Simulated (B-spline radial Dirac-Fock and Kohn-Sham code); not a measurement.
ΔSCF core binding energies without Breit or QED terms, calculated with a B-spline atomic structure program.

A sound run for atomic radium, [Rn] 7s2: The ground state converged in 11 iterations, with total energy -25027.90534 Ha, virial ratio 1.83614 and highest orbital energy -4.52 eV. ΔSCF binding energies: K (1s) 104546.6 eV, L3 (2p3/2) 15502.0 eV, M5 (3d5/2) 3119.9 eV.

A second run, with one unsound setting: The ground state converged in 11 iterations, with total energy -24949.55162 Ha, virial ratio 1.85990 and highest orbital energy -4.38 eV. ΔSCF binding energies: K (1s) 104566.0 eV, L3 (2p3/2) 15748.5 eV, M5 (3d5/2) 3262.6 eV.

```
iter   energy (Ha)        error
   1   -24947.71788785  5.74e+00
   2   -24949.39879194  3.37e-01
   3   -24949.52982787  1.13e-01
   4   -24949.54803125  3.71e-02
   5   -24949.55129599  1.31e-02
   6   -24949.55159517  1.45e-03
   7   -24949.55161967  4.99e-04
   8   -24949.55162321  4.27e-05
   9   -24949.55162325  8.85e-06
  11   -24949.55162326  1.67e-07
```

Question: Which fault fits the second run best?
A. tolerance below the noise
B. too few iterations
C. unbound anion
D. mesh too coarse

Answer: D. The input had h = 0.9: h is too large to resolve the orbitals.
